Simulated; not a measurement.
Frontier orbitals of CH$_{4}$OS$_{2}$Si, SMILES `SS[SiH]1CO1`.

Z-matrix (Å, degrees):
```
Si
S 1 2.120
O 1 1.650 2 119.0
C 1 1.798 2 125.5 3 -60.8
H 1 1.479 2 107.0 3 137.4
S 2 2.064 1 99.9 3 45.3
H 4 1.088 1 122.5 2 -160.4
H 4 1.087 1 121.3 2 1.8
H 6 1.345 2 97.5 1 -82.8
```

The species carries charge 0 and has multiplicity 1. The structure was optimised at the PBE0-D4/def2-TZVP level. It is one conformer, not always the lowest. Basis def2-TZVPP, the Gaussian-basis code of the program.

```tsv
functional	HOMO (eV)	LUMO (eV)	gap (eV)
LDA (SPW92)	-6.28	-2.68	3.60
PBE	-6.14	-2.46	3.68
PBE0	-7.35	-1.49	5.86
r2SCAN0	-7.52	-1.39	6.13
ωB97M-V	-9.50	0.58	10.08
HF	-10.14	2.22	12.36
```

From PBE to PBE0 the HOMO moves by −1.22 eV and the LUMO by +0.97 eV, and with ωB97M-V by −3.36 and +3.03 eV, so the gap grows from 3.68 to 10.08 eV with exact exchange. A positive LUMO is unbound and depends on the basis.

Wall times of runs on this molecule (9 atoms): PBE0-D4/def2-TZVPP single point, 4.3 s; B97M-V/def2-TZVPP single point, 12 s; PBE0-D4/def2-TZVP relaxation, 49 s; PBE0-D4/def2-TZVP vibrational analysis, 2.8 min. They ran on 4 threads (processor not recorded). The program was a development build.
